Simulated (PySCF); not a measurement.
Substituent effects on chemical shifts

Parent skeleton `[O:1]=[CH:2][C:3]1([SiH3:4])[CH2:5][CH2:6]1`; one hydrogen on atom 5 is replaced by X. Hydrogens on one atom are averaged.

- shieldings: GIAO PBE0/pcSseg-1
- GFN2-xTB structure
- run in PySCF 2.14
- one conformer, gas phase, non-relativistic, equivalent nuclei averaged

References, each an isolated molecule treated in the same way: ¹⁷O (σref 336.08) vs H2O; ¹³C (σref 186.93), ²⁹Si (σref 349.16), ¹H (σref 31.72) vs TMS.

Parent (X = H): O1 670.0, C2 210.2, C3 20.9, Si4 -64.4, C5 11.8, C6 11.8, H(C2) 8.88, H(Si4) 3.85, H(C5) 1.07 ppm. Effects are Δδ = δ(X) − δ(H), positive for deshielding.

(1) Give Δδ (ppm) for X = nPr, CH2OCH3, CCl3, NHSiH3, OC2H5, ethynyl, OiPr, propynyl, SO3H.

(2) Which position responds most, and to which substituents?

## Answers

(1) 
```tsv
X	SMILES	O1	C2	C3	Si4	C5	C6	H(C2)	H(Si4)	H(C5)
nPr	CCC[C@@H]1C[C@@]1([SiH3])C=O	-7.3	+0.8	+6.2	-9.1	+13.7	+8.2	+0.00	+0.10	+0.59
CH2OCH3	COC[C@@H]1C[C@]1([SiH3])C=O	+19.1	-1.2	+4.8	+1.6	+18.0	+11.5	+0.33	+0.01	+0.43
CCl3	O=C[C@@]1([SiH3])C[C@H]1C(Cl)(Cl)Cl	+34.0	-4.5	+7.8	+8.9	+38.9	+6.1	+1.26	+0.12	+1.24
NHSiH3	O=C[C@@]1([SiH3])C[C@H]1N[SiH3]	+32.1	+1.6	+8.2	-1.1	+37.6	+12.0	+0.60	-0.02	+1.72
OC2H5	CCO[C@@H]1C[C@]1([SiH3])C=O	+16.2	+0.3	+4.9	-1.4	+55.5	+10.6	+0.58	-0.03	+2.17
ethynyl	C#C[C@@H]1C[C@]1([SiH3])C=O	+25.4	+1.9	+5.5	-0.2	+3.3	+10.7	+0.65	-0.03	+0.92
OiPr	CC(C)O[C@@H]1C[C@]1([SiH3])C=O	+15.6	+0.4	+5.2	-1.4	+55.3	+10.6	+0.59	-0.02	+2.32
propynyl	CC#C[C@@H]1C[C@]1([SiH3])C=O	+21.5	+2.6	+5.7	-0.4	+4.7	+10.8	+0.60	-0.06	+0.92
SO3H	O=C[C@@]1([SiH3])C[C@H]1S(=O)(=O)O	-97.5	+1.5	+1.8	+6.1	+38.1	+2.7	+0.96	+0.15	+1.84
```

(2) O1: from -97.5 ppm with SO3H to +34.0 ppm with CCl3.

Unscaled 17O shifts of doubly bonded oxygen tend to come out too high, by tens of ppm or more. Experimental scales use liquid or dissolved standards, which lie at an offset from isolated H2O (liquid H2O: subtract about 36 ppm).

Timing: 10 timed runs behind this (PBE0/pcSseg-1 NMR shielding; inputs of 14 to 24 atoms) needed 18 s to 1.7 min of wall time each (median 48 s), on one thread of Arm Neoverse N1 or Arm Neoverse V2. The hosts were shared with other jobs, which can slow a run.
